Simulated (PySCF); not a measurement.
Isomers of C4H7OPSi, one GFN2-xTB conformer each. Single-point energies are computed at PBE0/pcSseg-1 (PySCF, gas phase, no added dispersion term), electronic only.

Question: Rank them by PBE0/pcSseg-1 energy, lowest first (kJ/mol).
A. `[CH3:1][C:2](=[O:3])[C:4]#[C:5][SiH2:6][PH2:7]` with C5–Si6–P7–H 43° and -50°
B. `C#C[P@@]1(=O)C[C@H]1[SiH3]`
C. `CC1=PC=C([SiH3])O1`

Answer: C (0.0), A (102.3), B (213.5).

As drawn, the lowest has an aromatic ring, which the highest lacks; the highest has a three-membered ring, a C≡C bond and a P=O bond, which the lowest lacks. GFN2-xTB itself gives, in the same order: 0.0, 178.9, 173.9. Both levels put the same isomer lowest; measured from each level's own lowest isomer, the values differ by up to 76.6 kJ/mol (CC(=O)C#C[SiH2]P: 178.9 against 102.3).

Question: Which frontier levels, dipoles and rotational constants go with these structures?

Answer: 
| SMILES | HOMO (eV, PBE0/pcSseg-1) | LUMO (eV) | dipole (D) | A, B, C (MHz) |
| --- | --- | --- | --- | --- |
| Cc1oc([SiH3])cp1 | -6.60 | -0.80 | 0.99 | 3627, 1199, 915.9 |
| CC(=O)C#C[SiH2]P | -7.67 | -2.01 | 2.60 | 4096, 600.9, 564.3 |
| C#C[P@@]1(=O)C[C@H]1[SiH3] | -7.27 | -0.72 | 3.91 | 2387, 1478, 1065 |

Cost: 3 timed runs behind this (PBE0/pcSseg-1 NMR shielding; inputs of 14 atoms) took 21 to 56 s of wall time each, on one thread of Arm Neoverse N1 or Arm Neoverse V2 (where recorded). Some hosts were shared, so the times are rough.
